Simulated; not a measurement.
Reaction (formal exchange of groups at a C–Si bond): `O[SiH2]C[SiH](O)Cl` + `[OH][GeH3]` → `[OH][GeH2][CH2][SiH](O)Cl` + silanol

Computed with an electronic-structure code on PBE0-D4/def2-TZVP structures; ΔE is electronic, products minus reactants. CCSD(T)/CBS adds triple-zeta CCSD(T) − MP2 to the extrapolated MP2 energy (def2 sets, frozen cores). Functionals use def2-TZVPP. B3LYP here is the variant with VWN-RPA as its local correlation; programs differ in this. For Ge outer-core shells are correlated without core-valence functions, which leaves a few kJ/mol of doubt a bond. Scalar relativity is left out up to krypton. One conformer a species, not always the lowest.

```csv
level,ΔE (kJ/mol),difference from CCSD(T)/CBS
PBE-D4,15.5,5.8
r2SCAN-D4,16.1,6.4
PBE0-D4,15.8,6.1
B3LYP-D4,14.7,5.0
ωB97M-V,16.2,6.5
B2PLYP,11.2,1.5
r2SCAN,15.8,6.1
HF/def2-TZVPP,13.1,3.4
SCS-MP2/def2-TZVPP,8.9,-0.8
CCSD/def2-TZVPP,10.1,0.4
HF/def2-QZVPP,14.0,4.3
MP2/def2-QZVPP,8.9,-0.8
SCS-MP2/def2-QZVPP,9.2,-0.5
HF/CBS(def2),14.1,4.4
MP2/CBS(def2),8.6,-1.1
CCSD/CBS(def2),10.0,0.3
CCSD(T)/CBS,9.7,0
```

Largest T1 diagnostic among the species: 0.011.

In def2-TZVPP, CCSD(T) changes the Hartree–Fock value by −3.3 kJ/mol (the triples alone add −0.4 kJ/mol) and MP2 changes it by −4.5 kJ/mol.

CCSD(T)/CBS has its own doubt, a few kJ/mol and more with outer-core shells, so smaller differences from it don't rank the levels.

Wall-clock times of runs on species here (6 atoms): B97M-V/def2-TZVPP single point (2 runs), 1.1 to 3.5 s each on 2 to 4 threads; CCSD(T)/def2-QZVPP single point, 29 s on 4 threads. The processor was Intel Xeon 6975P-C (where recorded). Some hosts were shared, so the times are rough. The program was a development build.
